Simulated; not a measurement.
Results of a calculation; reference values are marked as such.
The manganese ion Mn24+, configuration 1s1.

Level of theory: non-relativistic Kohn-Sham, r2SCAN, spin-polarised, spherical densities, point nucleus; open shells are filled with parallel spins first; meta-GGA in the generalised Kohn-Sham scheme (a radial shooting solver on a logarithmic mesh with Libxc functionals).

Energy parts (hartree):
| part | energy |
|---|---|
| total | -312.50012 |
| kinetic | 312.50012 |
| electron-nucleus | -624.99996 |
| Hartree | 7.81055 |
| exchange-correlation | -7.81083 |

Orbitals (lengths in bohr, moments of r in powers of bohr):
| orbital | occ. | eigenvalue (hartree) | <r^2> |
|---|---|---|---|
| 1s up | 1 | -307.3315 | 0.004806 |
| 2p up | 0 | -72.04635 | 0.04911 |

The highest occupied level is 1s up at -8362.9 eV. Summed over all electrons, <r^2> = 0.004806 bohr^2, which gives a Langevin (diamagnetic) susceptibility term of -0.00381 x 10^-6 cm^3/mol. The spin density at the nucleus is 4978 e/bohr^3 (1s 4978), a Fermi contact field of 2.61e+05 T. The density falls to 0.001 e/bohr^3 at r = 0.31 bohr.

Cost: the calculation behind this took 0.04 s (wall time) on one thread (processor not recorded).
